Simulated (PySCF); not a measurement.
## A small calculation by hand: entropy of an ideal gas

2,2-difluorooxete (C3H2F2O), SMILES C1(F)(C=CO1)F.

Coordinates come from a PBE-D3(BJ)/def2-SVP optimisation.

PySCF with PBE-D3(BJ)/def2-SVP gives the harmonic wavenumbers 230, 342, 465, 501, 621, 656, 730, 808, 890, 952, 1046, 1076, 1205, 1258, 1304, 1599, 3174, 3243 cm⁻¹ and the rotational temperatures 0.3027, 0.1762, 0.1651 K. The molar mass is 92.04 g/mol, the symmetry number 1, the spin multiplicity 1.

### Question
Work out the entropy at 298.15 K and 1 atm in the rigid-rotor, harmonic-oscillator model.

### Answer

Translation (Sackur–Tetrode at 1 atm): S = R[1.5 ln M + 2.5 ln T − 1.16487] = 165.1 J/(mol K).
Rotation: q = (√π/σ) T^1.5/√(θA θB θC) = 97200, S = R[ln q + 3/2] = 108.0 J/(mol K).
Vibration: with u = 1.4388 ν/T, each mode gives R[u/(e^u − 1) − ln(1 − e^−u)]:
| ν (cm⁻¹) | modes | u | S (J/(mol K)) |
|---|---|---|---|
| 230 | 1 | 1.11 | 7.86 |
| 342 | 1 | 1.65 | 5.03 |
| 465 | 1 | 2.24 | 3.15 |
| 501 | 1 | 2.42 | 2.74 |
| 621 | 1 | 3.00 | 1.74 |
| 656 | 1 | 3.17 | 1.52 |
| 730 | 1 | 3.52 | 1.14 |
| 808 | 1 | 3.90 | 0.84 |
| 890 | 1 | 4.29 | 0.61 |
| 952 | 1 | 4.59 | 0.47 |
| 1046 | 1 | 5.05 | 0.32 |
| 1076 | 1 | 5.19 | 0.29 |
| 1205 | 1 | 5.81 | 0.17 |
| 1258 | 1 | 6.07 | 0.14 |
| 1304 | 1 | 6.29 | 0.11 |
| 1599 | 1 | 7.72 | 0.03 |
The stiffer modes add less than 0.005 each. Sum 26.2 J/(mol K).
Spin: R ln 1 = 0.0 J/(mol K).
Total 299.3 J/(mol K); the program's own thermochemistry gives 299.3. Translation makes up 55 % and vibration 9 %. Anharmonicity, hindered rotation and orbital degeneracy are left out.
